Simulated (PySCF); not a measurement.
CH3Cl3Si, charge +1, doublet, at a GFN2-xTB geometry (a state made from the parent by changing its charge; the spin is typed, not shown lowest); PBE/6-31G, IEF-PCM(2-propanol) in PySCF.

The PySCF input:
```python
from pyscf import gto, scf, dft, solvent

mol = gto.M(
    atom='''
C    -2.00777098   -0.39513502    0.06309737
Si   -0.02875321   -0.00565871    0.00090361
Cl    0.59623333   -1.24451732   -1.43212215
Cl    0.00105102    1.93520268   -0.45856394
Cl    0.54624239   -0.46563606    1.85474896
H    -2.12888004   -1.44408543    0.30982242
H    -2.44419379    0.24045630    0.82559093
H    -2.41770975   -0.17217689   -0.91571697
''',
    basis='6-31g',
    charge=1,
    spin=1,
    verbose=4,
)

mf = dft.UKS(mol)
mf.xc = 'pbe'
mf = mf.PCM()
mf.with_solvent.method = 'IEF-PCM'
mf.with_solvent.eps = 19.264
mf.with_solvent.lebedev_order = 11
mf.kernel()
```

Output, abridged:

```
PySCF version 2.14.0

[INPUT] verbose = 4
[INPUT] num. atoms = 8
[INPUT] num. electrons = 73
[INPUT] charge = 1
[INPUT] spin (= nelec alpha-beta = 2S) = 1
[INPUT] symmetry False subgroup None
[INPUT] Mole.unit = angstrom
[INPUT] Symbol           X                Y                Z      unit          X                Y                Z       unit  Magmom
[...]
nuclear repulsion = 440.772797291591
number of shells = 39
number of NR pGTOs = 218
number of NR cGTOs = 67
basis = 6-31g
ecp = {}

******** <class 'pyscf.solvent._attach_solvent.PCMUKS'> ********
method = PCMUKS
initial guess = minao
damping factor = 0
level_shift factor = 0
DIIS = <class 'pyscf.scf.diis.CDIIS'>
diis_start_cycle = 1
diis_space = 8
diis_damp = 0
SCF conv_tol = 1e-09
SCF conv_tol_grad = None
SCF max_cycles = 50
direct_scf = True
direct_scf_tol = 1e-13
number electrons alpha = 37  beta = 36
XC library pyscf.dft.libxc version 7.1.2
    S. Lehtola, C. Steigemann, M. J. T. Oliveira, and M. A. L. Marques,  SoftwareX 7, 1–5 (2018)
XC functionals = pbe
    J. P. Perdew, K. Burke, and M. Ernzerhof,  Phys. Rev. Lett. 77, 3865 (1996)
    J. P. Perdew, K. Burke, and M. Ernzerhof,  Phys. Rev. Lett. 78, 1396 (1997)
    J. P. Perdew, K. Burke, and M. Ernzerhof,  Phys. Rev. Lett. 77, 3865 (1996)
    J. P. Perdew, K. Burke, and M. Ernzerhof,  Phys. Rev. Lett. 78, 1396 (1997)
radial grids:
    Treutler-Ahlrichs [JCP 102, 346 (1995); DOI:10.1063/1.469408] (M4) radial grids

becke partition: Becke, JCP 88, 2547 (1988); DOI:10.1063/1.454033
pruning grids: <function nwchem_prune>
grids dens level: 3
symmetrized grids: False
atomic radii adjust function: <function treutler_atomic_radii_adjust>
small_rho_cutoff = 0
******** <class 'pyscf.solvent.pcm.PCM'> (In testing) ********

WARN: PCM is an experimental feature. It is still in testing.
Features and APIs may be changed in the future.

lebedev_order = 11 (50 grids per sphere)
eps = 19.264
frozen = False
Set gradient conv threshold to 3.16228e-05
tot grids = 119368
PCM E_diel = -0.000302373602133772
Solvent Energy = -0.000302373602133772
init E= -1709.72589687947

PCM E_diel = -0.101789814990493
Solvent Energy = -0.101789814990493
cycle= 1 E= -1708.78297606623  delta_E= 0.943  |g|= 0.336  |ddm|= 2.07
PCM E_diel = -0.0785034608890803
Solvent Energy = -0.0785034608890803
cycle= 2 E= -1708.6762144605  delta_E= 0.107  |g|= 0.521  |ddm|= 1.62
PCM E_diel = -0.0892052849799619
Solvent Energy = -0.0892052849799619
cycle= 3 E= -1708.87846217732  delta_E= -0.202  |g|= 0.0569  |ddm|= 0.984
PCM E_diel = -0.0874244955203329
Solvent Energy = -0.0874244955203329
cycle= 4 E= -1708.88012441953  delta_E= -0.00166  |g|= 0.0263  |ddm|= 0.103
PCM E_diel = -0.0880924626480877
Solvent Energy = -0.0880924626480877
cycle= 5 E= -1708.88055582913  delta_E= -0.000431  |g|= 0.00535  |ddm|= 0.0373
PCM E_diel = -0.0880813015535858
Solvent Energy = -0.0880813015535858
cycle= 6 E= -1708.88056124951  delta_E= -5.42e-06  |g|= 0.00435  |ddm|= 0.0188
PCM E_diel = -0.088065883070675
Solvent Energy = -0.088065883070675
cycle= 7 E= -1708.88057707086  delta_E= -1.58e-05  |g|= 0.000388  |ddm|= 0.0103
PCM E_diel = -0.0880613681682743
Solvent Energy = -0.0880613681682743
cycle= 8 E= -1708.88057723181  delta_E= -1.61e-07  |g|= 0.000103  |ddm|= 0.00107
PCM E_diel = -0.0880629964999247
Solvent Energy = -0.0880629964999247
cycle= 9 E= -1708.88057722251  delta_E= 9.3e-09  |g|= 0.000153  |ddm|= 0.000525
PCM E_diel = -0.0880632662166035
Solvent Energy = -0.0880632662166035
cycle= 10 E= -1708.88057724228  delta_E= -1.98e-08  |g|= 1.32e-05  |ddm|= 0.000362
PCM E_diel = -0.0880629388849467
Solvent Energy = -0.0880629388849467
cycle= 11 E= -1708.88057724244  delta_E= -1.61e-10  |g|= 1.13e-06  |ddm|= 2.91e-05
PCM E_diel = -0.0880629262740247
Solvent Energy = -0.0880629262740247
Extra cycle  E= -1708.88057724244  delta_E= 1.82e-12  |g|= 1.32e-06  |ddm|= 4.16e-06
converged SCF energy = -1708.88057724244  <S^2> = 0.7514247  2S+1 = 2.0014242
```
